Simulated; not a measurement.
Reaction (substitution at a C–C bond): `CO[SiH2]CC[Si](F)(F)F` + H–F → `CO[SiH2]CF` + `C[Si](F)(F)F`

Computed with an electronic-structure code on PBE0-D4/def2-TZVP structures; ΔE is electronic, products minus reactants. CBS: MP2 limit from def2 TZ/QZ plus the TZ coupled-cluster correction, frozen cores. This one scheme is used for every species. Functionals use def2-TZVPP. Each species was taken in one conformer, which may not be the lowest.

CCSD(T)/CBS gives +56.6 kJ/mol.

Problem. Another level gave +43.0 kJ/mol. Which?
A. MP2/def2-TZVPP
B. ωB97X-V/def2-TZVPP
C. PBE-D4/def2-TZVPP
D. PBE0-D4/def2-TZVPP

Solution. B. ωB97X-V 43.0, PBE0-D4 52.6, PBE-D4 47.4, MP2/def2-TZVPP 64.4 kJ/mol.

Largest T1 diagnostic among the species: 0.011.

In def2-TZVPP, CCSD(T) changes the Hartree–Fock value by +31.6 kJ/mol (the triples alone add +3.3 kJ/mol) and MP2 changes it by +42.2 kJ/mol. From PBE to PBE0 (25 % exact exchange), in def2-TZVPP and without D4, ΔE moves by +6.2 kJ/mol.

CCSD(T)/CBS has its own doubt, a few kJ/mol and more with outer-core shells, so smaller differences from it don't rank the levels.

Wall-clock times of runs on species here: CCSD(T)/def2-TZVPP single point (4 runs), 0.25 s to 2.5 min each. They ran on 2 to 4 threads of Arm Neoverse V2 (where recorded), plus one NVIDIA H100 GPU for one of the runs. Some shared hosts and GPUs; development build.
